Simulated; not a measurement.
The numbers below are computed, except where a source is named.
The nitrogen ion N5+, 2 electrons, occupied as [He] (the NIST ground configuration). Code: a radial shooting solver on a logarithmic mesh with Libxc functionals. Model: non-relativistic Kohn-Sham, SCAN, spin-unpolarised, spherical densities, point nucleus; meta-GGA in the generalised Kohn-Sham scheme.

Normalised radial functions P(r) = r R(r), r in bohr:

r             1s
0.009744  0.3218
0.01056   0.3467
0.01134   0.3705
0.01229   0.3987
0.01331   0.4289
0.01431   0.4577
0.0155    0.4917
0.01665   0.5242
0.01804   0.5623
0.01939   0.5987
0.021     0.6413
0.02275   0.6862
0.02445   0.7288
0.02649   0.7784
0.02846   0.8250
0.03083   0.8791
0.03314   0.9297
0.0359    0.9880
0.03889   1.0483
0.04179   1.1040
0.04527   1.1674
0.04865   1.2255
0.0527    1.2908
0.05664   1.3499
0.06135   1.4154
0.06646   1.4801
0.07142   1.5371
0.07737   1.5982
0.08315   1.6506
0.09007   1.7051
0.0968    1.7498
0.1049    1.7938
0.1136    1.8308
0.1221    1.8571
0.1322    1.8774
0.1421    1.8870
0.154     1.8870
0.1654    1.8766
0.1792    1.8531
0.1942    1.8163
0.2086    1.7717
0.226     1.7094
0.2429    1.6422
0.2631    1.5559
0.2828    1.4686
0.3063    1.3624
0.3318    1.2483
0.3566    1.1406
0.3863    1.0178
0.4151    0.9065
0.4497    0.7845
0.4833    0.6782
0.5236    0.5664
0.5672    0.4631
0.6095    0.3790
0.6603    0.2963
0.7096    0.2322
0.7686    0.1723
0.826     0.1284
0.8948    0.0897

1s: eigenvalue -515.61 eV, 0 radial nodes, <r> = 0.227 bohr, 90 % of the charge inside 0.405 bohr.

Cost: the run behind this took 0.02 s of wall time on one thread (processor not recorded).
